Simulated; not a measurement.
At-, 86 electrons, occupied as [Rn].

Method: scalar-relativistic Kohn-Sham, PBE, spin-unpolarised, spherical densities, point nucleus; Watson sphere of charge +1 and radius 3.77 bohr; computed with a radial shooting solver on a logarithmic mesh with Libxc functionals.

Energy parts (eV; the electron-nucleus part includes the sphere):
total: -622890.58
kinetic: 711429.08
electron-nucleus: -1561107.78
Hartree: 237983.15
exchange-correlation: -11195.02

Orbitals (lengths in bohr, moments of r in powers of bohr; <r^-3> diverges for s and p1/2):
| orbital | occ. | eigenvalue (eV) | <r^-3> | <r> | <r^4> | <r^2> |
|---|---|---|---|---|---|---|
| 1s | 2 | -95943.29 | - | 0.01528 | 2.946e-07 | 0.0003248 |
| 2s | 2 | -17391.98 | - | 0.06428 | 0.00004188 | 0.004905 |
| 2p | 6 | -14785.93 | 34190 | 0.05883 | 0.00003570 | 0.004237 |
| 3s | 2 | -4242.280 | - | 0.1659 | 0.001493 | 0.03148 |
| 3p | 6 | -3503.222 | 8043 | 0.1685 | 0.001698 | 0.03294 |
| 3d | 10 | -2785.445 | 952.5 | 0.1528 | 0.001304 | 0.02731 |
| 4s | 2 | -998.0384 | - | 0.3632 | 0.03179 | 0.1488 |
| 4p | 6 | -756.0995 | 2019 | 0.3884 | 0.04309 | 0.1713 |
| 4d | 10 | -487.1714 | 213.6 | 0.4064 | 0.05655 | 0.1903 |
| 4f | 14 | -192.9763 | 44.99 | 0.4178 | 0.08090 | 0.2071 |
| 5s | 2 | -185.0295 | - | 0.7885 | 0.6886 | 0.6956 |
| 5p | 6 | -115.3374 | 409.2 | 0.8951 | 1.188 | 0.9013 |
| 5d | 10 | -38.1603 | 30.82 | 1.124 | 3.443 | 1.453 |
| 6s | 2 | -18.3090 | - | 1.984 | 30.64 | 4.454 |
| 6p | 6 | -6.1926 | 35.01 | 2.757 | 131.8 | 8.792 |

The highest occupied level is 6p at -6.193 eV. Summed over all electrons, <r^2> = 89.68 bohr^2, which gives a Langevin (diamagnetic) susceptibility term of -71 x 10^-6 cm^3/mol. The density falls to 0.001 e/bohr^3 at r = 4.93 bohr.

Run time: the run behind this took 0.28 s on one thread (processor not recorded).
